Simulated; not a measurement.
Values are calculated unless marked as measured or tabulated.
Species: the rutherfordium ion Rf+. Configuration: [Rn] 5f14 6d0.75 7s2 6f0.25 (fractional occupations, a model configuration). Code: a radial shooting solver on a logarithmic mesh with Libxc functionals. Model: Dirac Kohn-Sham, LDA (Slater exchange, VWN5 correlation), spin-unpolarised, spherical densities, point nucleus; open shells are shared between the two j in proportion to 2j + 1.

X-ray form factor f0, the Fourier transform of the density (f0(0) = 103):

sin(theta)/lambda (1/angstrom)  f0 (electrons)
0.05                                   101.540
0.1                                     98.308
0.15                                    93.978
0.2                                     89.231
0.25                                    84.418
0.3                                     79.698
0.4                                     70.915
0.5                                     63.380
0.6                                     57.148
0.8                                     47.745
1                                       41.014
1.25                                    34.723
1.5                                     29.712
2                                       21.917

Time and hardware: the calculation behind this took 0.34 s on one thread (processor not recorded).
